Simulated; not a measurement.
All values below come from an electronic-structure code with B3LYP-D3(BJ)/def2-TZVP. In this run the bonds changed from the drawn structure C1=[SiH][SiH2]1. No frequencies were computed at this level; a stability line speaks of the orbitals, not of the geometry.

Input:
```yaml
crystal:
  periodic: [false, false, false]
  atoms:
    - { symbol: C, position_ang: [0.389563, 0.781752, -0.250202] }
    - { symbol: Si, position_ang: [1.383344, -0.550549, -0.634804] }
    - { symbol: Si, position_ang: [-1.171399, 0.231425, 0.149953] }
    - { symbol: H, position_ang: [0.71011, 1.811854, -0.227887] }
    - { symbol: H, position_ang: [1.836102, -1.247111, 0.596316] }
    - { symbol: H, position_ang: [-1.899371, -0.390898, -0.984443] }
    - { symbol: H, position_ang: [-1.24835, -0.636472, 1.351067] }
basis:
  gaussian: { orbitals: def2-tzvp }
hamiltonian:
  xc: b3lyp
  dispersion: d3bj
relax:
  max_steps: 150
```

Output:

```
[...]
reference -16855.29723097 eV, -619.4207483072 hartree; 19, 19 occupied and 110, 110 virtual orbitals, 878 factors
relax step   2: F+E_penalty+E_count = -16855.62556596 eV  Δ(F+E_penalty+E_count) = -9.451e-1 eV  max|allowed force component| = 2.335e0 eV/Å  Δτ_max = 0.1955 Å  (39 SCF iters, accepted)
these checks for a lower state are left out or cut short: starts, cluster_reference, orbital_swaps, neighbouring_geometries, increment
878 factors; their error is unknown
mean field evaluation 32: about -16855.9169 eV, gradient 5.3e-5 eV
mean field -16855.91687363 eV, -619.4435197551 hartree, gradient 1.5e-5 eV, S^2 0.000000; 0 other end points of the search recorded, 0 dependent functions left out
reference -16855.91712336 eV, -619.4435289326 hartree; 19, 19 occupied and 110, 110 virtual orbitals, 878 factors
relax step   3: F+E_penalty+E_count = -16856.24662361 eV  Δ(F+E_penalty+E_count) = -6.211e-1 eV  max|allowed force component| = 1.747e0 eV/Å  Δτ_max = 0.1950 Å  (37 SCF iters, accepted)
these checks for a lower state are left out or cut short: starts, cluster_reference, orbital_swaps, neighbouring_geometries, increment
878 factors; their error is unknown
mean field -16856.30231194 eV, -619.4576843518 hartree, gradient 1.5e-5 eV, S^2 0.000000; 0 other end points of the search recorded, 0 dependent functions left out
reference -16856.30256134 eV, -619.4576935171 hartree; 19, 19 occupied and 110, 110 virtual orbitals, 878 factors
relax step   4: F+E_penalty+E_count = -16856.63267485 eV  Δ(F+E_penalty+E_count) = -3.861e-1 eV  max|allowed force component| = 9.415e-1 eV/Å  Δτ_max = 0.1958 Å  (35 SCF iters, accepted)
these checks for a lower state are left out or cut short: starts, cluster_reference, orbital_swaps, neighbouring_geometries, increment
878 factors; their error is unknown
mean field -16856.46641829 eV, -619.4637151490 hartree, gradient 1.7e-5 eV, S^2 0.000000; 0 other end points of the search recorded, 0 dependent functions left out
reference -16856.46666350 eV, -619.4637241603 hartree; 19, 19 occupied and 110, 110 virtual orbitals, 878 factors
relax step   5: F+E_penalty+E_count = -16856.79748656 eV  Δ(F+E_penalty+E_count) = -1.648e-1 eV  max|allowed force component| = 6.732e-1 eV/Å  Δτ_max = 0.1809 Å  (36 SCF iters, accepted)
these checks for a lower state are left out or cut short: starts, cluster_reference, orbital_swaps, neighbouring_geometries, increment
878 factors; their error is unknown
mean field -16856.52495692 eV, -619.4658664039 hartree, gradient 2.4e-5 eV, S^2 0.000000; 0 other end points of the search recorded, 0 dependent functions left out
reference -16856.52519947 eV, -619.4658753175 hartree; 19, 19 occupied and 110, 110 virtual orbitals, 878 factors
relax step   6: F+E_penalty+E_count = -16856.85520355 eV  Δ(F+E_penalty+E_count) = -5.772e-2 eV  max|allowed force component| = 3.529e-1 eV/Å  Δτ_max = 0.0722 Å  (31 SCF iters, accepted)
these checks for a lower state are left out or cut short: starts, cluster_reference, orbital_swaps, neighbouring_geometries, increment
878 factors; their error is unknown
mean field evaluation 64: about -16856.5474 eV, gradient 2.0e-5 eV
mean field -16856.54739513 eV, -619.4666909928 hartree, gradient 2.0e-5 eV, S^2 0.000000; 0 other end points of the search recorded, 0 dependent functions left out
reference -16856.54763697 eV, -619.4666998802 hartree; 19, 19 occupied and 110, 110 virtual orbitals, 878 factors
relax step   7: F+E_penalty+E_count = -16856.87770023 eV  Δ(F+E_penalty+E_count) = -2.250e-2 eV  max|allowed force component| = 1.020e-1 eV/Å  Δτ_max = 0.0630 Å  (31 SCF iters, accepted)
these checks for a lower state are left out or cut short: starts, cluster_reference, orbital_swaps, neighbouring_geometries, increment
878 factors; their error is unknown
mean field -16856.55073423 eV, -619.4668137024 hartree, gradient 1.6e-5 eV, S^2 0.000000; 0 other end points of the search recorded, 0 dependent functions left out
reference -16856.55097625 eV, -619.4668225967 hartree; 19, 19 occupied and 110, 110 virtual orbitals, 878 factors
relax step   8: F+E_penalty+E_count = -16856.88150802 eV  Δ(F+E_penalty+E_count) = -3.808e-3 eV  max|allowed force component| = 6.921e-2 eV/Å  Δτ_max = 0.0347 Å  (31 SCF iters, accepted)
these checks for a lower state are left out or cut short: starts, cluster_reference, orbital_swaps, neighbouring_geometries, increment
878 factors; their error is unknown
mean field -16856.56705283 eV, -619.4674134001 hartree, gradient 3.2e-5 eV, S^2 0.000000; 0 other end points of the search recorded, 0 dependent functions left out
reference -16856.56729693 eV, -619.4674223705 hartree; 19, 19 occupied and 110, 110 virtual orbitals, 878 factors
relax step   9: F+E_penalty+E_count = -16856.90000161 eV  Δ(F+E_penalty+E_count) = -1.849e-2 eV  max|allowed force component| = 2.567e-1 eV/Å  Δτ_max = 0.1950 Å  (31 SCF iters, accepted)
these checks for a lower state are left out or cut short: starts, cluster_reference, orbital_swaps, neighbouring_geometries, increment
878 factors; their error is unknown
mean field -16856.56009800 eV, -619.4671578146 hartree, gradient 3.6e-5 eV, S^2 0.000000; 0 other end points of the search recorded, 0 dependent functions left out
reference -16856.56034203 eV, -619.4671667826 hartree; 19, 19 occupied and 110, 110 virtual orbitals, 878 factors
relax step  10: F+E_penalty+E_count = -16856.89280240 eV  Δ(F+E_penalty+E_count) = +7.199e-3 eV  max|allowed force component| = 3.926e-1 eV/Å  Δτ_max = 0.1951 Å  (31 SCF iters, rejected (line search))
these checks for a lower state are left out or cut short: starts, cluster_reference, orbital_swaps, neighbouring_geometries, increment
878 factors; their error is unknown
mean field -16856.57154408 eV, -619.4675784506 hartree, gradient 3.5e-5 eV, S^2 0.000000; 0 other end points of the search recorded, 0 dependent functions left out
reference -16856.57178872 eV, -619.4675874407 hartree; 19, 19 occupied and 110, 110 virtual orbitals, 878 factors
relax step  11: F+E_penalty+E_count = -16856.90460022 eV  Δ(F+E_penalty+E_count) = -4.599e-3 eV  max|allowed force component| = 4.331e-1 eV/Å  Δτ_max = 0.0975 Å  (31 SCF iters, accepted)
these checks for a lower state are left out or cut short: starts, cluster_reference, orbital_swaps, neighbouring_geometries, increment
878 factors; their error is unknown
mean field evaluation 96: about -16856.5796 eV, gradient 1.9e-1 eV
mean field -16856.57963720 eV, -619.4678758671 hartree, gradient 1.3e-5 eV, S^2 0.000000; 0 other end points of the search recorded, 0 dependent functions left out
reference -16856.57988180 eV, -619.4678848560 hartree; 19, 19 occupied and 110, 110 virtual orbitals, 878 factors
relax step  12: F+E_penalty+E_count = -16856.91168439 eV  Δ(F+E_penalty+E_count) = -7.084e-3 eV  max|allowed force component| = 2.259e-1 eV/Å  Δτ_max = 0.0980 Å  (31 SCF iters, accepted)
these checks for a lower state are left out or cut short: starts, cluster_reference, orbital_swaps, neighbouring_geometries, increment
878 factors; their error is unknown
mean field -16856.57982404 eV, -619.4678827332 hartree, gradient 1.2e-5 eV, S^2 0.000000; 0 other end points of the search recorded, 0 dependent functions left out
reference -16856.58006742 eV, -619.4678916773 hartree; 19, 19 occupied and 110, 110 virtual orbitals, 878 factors
relax step  13: F+E_penalty+E_count = -16856.91166297 eV  Δ(F+E_penalty+E_count) = +2.143e-5 eV  max|allowed force component| = 3.653e-1 eV/Å  Δτ_max = 0.0649 Å  (31 SCF iters, rejected (line search))
these checks for a lower state are left out or cut short: starts, cluster_reference, orbital_swaps, neighbouring_geometries, increment
878 factors; their error is unknown
mean field -16856.58577302 eV, -619.4681013544 hartree, gradient 2.0e-5 eV, S^2 0.000000; 0 other end points of the search recorded, 0 dependent functions left out
reference -16856.58601668 eV, -619.4681103087 hartree; 19, 19 occupied and 110, 110 virtual orbitals, 878 factors
relax step  14: F+E_penalty+E_count = -16856.91797839 eV  Δ(F+E_penalty+E_count) = -6.294e-3 eV  max|allowed force component| = 5.194e-2 eV/Å  Δτ_max = 0.0313 Å  (31 SCF iters, accepted)
these checks for a lower state are left out or cut short: starts, cluster_reference, orbital_swaps, neighbouring_geometries, increment
878 factors; their error is unknown
mean field -16856.58555574 eV, -619.4680933695 hartree, gradient 2.0e-5 eV, S^2 0.000000; 0 other end points of the search recorded, 0 dependent functions left out
reference -16856.58579917 eV, -619.4681023151 hartree; 19, 19 occupied and 110, 110 virtual orbitals, 878 factors
relax step  15: F+E_penalty+E_count = -16856.91757950 eV  Δ(F+E_penalty+E_count) = +3.989e-4 eV  max|allowed force component| = 5.844e-2 eV/Å  Δτ_max = 0.0282 Å  (32 SCF iters, rejected (line search))
these checks for a lower state are left out or cut short: starts, cluster_reference, orbital_swaps, neighbouring_geometries, increment
878 factors; their error is unknown
mean field evaluation 128: about -16856.5863 eV, gradient 1.2e-5 eV
mean field -16856.58626704 eV, -619.4681195093 hartree, gradient 1.2e-5 eV, S^2 0.000000; 0 other end points of the search recorded, 0 dependent functions left out
reference -16856.58651069 eV, -619.4681284631 hartree; 19, 19 occupied and 110, 110 virtual orbitals, 878 factors
relax step  16: F+E_penalty+E_count = -16856.91832430 eV  Δ(F+E_penalty+E_count) = -3.459e-4 eV  max|allowed force component| = 2.017e-2 eV/Å  Δτ_max = 0.0138 Å  (32 SCF iters, accepted)
these checks for a lower state are left out or cut short: starts, cluster_reference, orbital_swaps, neighbouring_geometries, increment
878 factors; their error is unknown
mean field -16856.58660720 eV, -619.4681320097 hartree, gradient 1.3e-5 eV, S^2 0.000000; 0 other end points of the search recorded, 0 dependent functions left out
reference -16856.58685080 eV, -619.4681409619 hartree; 19, 19 occupied and 110, 110 virtual orbitals, 878 factors
relax step  17: F+E_penalty+E_count = -16856.91848392 eV  Δ(F+E_penalty+E_count) = -1.596e-4 eV  max|allowed force component| = 2.018e-2 eV/Å  Δτ_max = 0.0214 Å  (31 SCF iters, accepted)
these checks for a lower state are left out or cut short: starts, cluster_reference, orbital_swaps, neighbouring_geometries, increment
878 factors; their error is unknown
mean field -16856.58675980 eV, -619.4681376179 hartree, gradient 1.2e-5 eV, S^2 0.000000; 0 other end points of the search recorded, 0 dependent functions left out
reference -16856.58700347 eV, -619.4681465724 hartree; 19, 19 occupied and 110, 110 virtual orbitals, 878 factors
relax step  18: F+E_penalty+E_count = -16856.91856422 eV  Δ(F+E_penalty+E_count) = -8.030e-5 eV  max|allowed force component| = 1.829e-2 eV/Å  Δτ_max = 0.0145 Å  (31 SCF iters, accepted)
these checks for a lower state are left out or cut short: starts, cluster_reference, orbital_swaps, neighbouring_geometries, increment
878 factors; their error is unknown
mean field -16856.58683976 eV, -619.4681405564 hartree, gradient 1.3e-5 eV, S^2 0.000000; 0 other end points of the search recorded, 0 dependent functions left out
reference -16856.58708348 eV, -619.4681495128 hartree; 19, 19 occupied and 110, 110 virtual orbitals, 878 factors
relax step  19: F+E_penalty+E_count = -16856.91856595 eV  Δ(F+E_penalty+E_count) = -1.731e-6 eV  max|allowed force component| = 2.141e-2 eV/Å  Δτ_max = 0.0179 Å  (31 SCF iters, accepted)
these checks for a lower state are left out or cut short: starts, cluster_reference, orbital_swaps, neighbouring_geometries, increment
878 factors; their error is unknown
mean field -16856.58689217 eV, -619.4681424823 hartree, gradient 8.6e-6 eV, S^2 0.000000; 0 other end points of the search recorded, 0 dependent functions left out
reference -16856.58713593 eV, -619.4681514404 hartree; 19, 19 occupied and 110, 110 virtual orbitals, 878 factors
relax step  20: F+E_penalty+E_count = -16856.91861745 eV  Δ(F+E_penalty+E_count) = -5.150e-5 eV  max|allowed force component| = 1.195e-2 eV/Å  Δτ_max = 0.0025 Å  (25 SCF iters, accepted)
these checks for a lower state are left out or cut short: starts, cluster_reference, orbital_swaps, neighbouring_geometries, increment
878 factors; their error is unknown
mean field -16856.58689631 eV, -619.4681426344 hartree, gradient 5.1e-5 eV, S^2 0.000000; 0 other end points of the search recorded, 0 dependent functions left out
reference -16856.58714003 eV, -619.4681515910 hartree; 19, 19 occupied and 110, 110 virtual orbitals, 878 factors
relax step  21: F+E_penalty+E_count = -16856.91862706 eV  Δ(F+E_penalty+E_count) = -9.604e-6 eV  max|allowed force component| = 6.502e-3 eV/Å  Δτ_max = 0.0009 Å  (22 SCF iters, accepted)
878 factors; their error is unknown
mean field evaluation 160: about -16856.5393 eV, gradient 1.8e-1 eV
mean field -16856.58689631 eV, -619.4681426344 hartree, gradient 5.1e-5 eV, S^2 0.000000; 1 other end points of the search recorded, 0 dependent functions left out
reference -16856.58714003 eV, -619.4681515910 hartree; 19, 19 occupied and 110, 110 virtual orbitals, 878 factors
Total energy: -16856.91887078 eV, -619.4803424712 hartree
Atom 0 at     0.467507     0.708666    -0.365791 Å, force     0.005351    -0.003254     0.003831 eV/Å
Atom 1 at     2.069093    -0.137137    -0.017060 Å, force    -0.006502     0.001531     0.000307 eV/Å
Atom 2 at    -1.015590    -0.052811     0.046741 Å, force    -0.006395     0.000683    -0.002015 eV/Å
Atom 3 at     0.453426     1.616744    -0.961326 Å, force     0.000946    -0.000340    -0.001632 eV/Å
Atom 4 at     1.449124    -1.254121     0.830907 Å, force     0.001096     0.001853    -0.001819 eV/Å
Atom 5 at    -2.359049     0.385816    -0.408080 Å, force     0.004333    -0.001065     0.001984 eV/Å
Atom 6 at    -1.064513    -1.267156     0.874610 Å, force     0.001172     0.000592    -0.000656 eV/Å
Dipole moment:    -0.612889     0.021714     0.010736 e Å
```

Cost: very roughly 40 core-seconds.
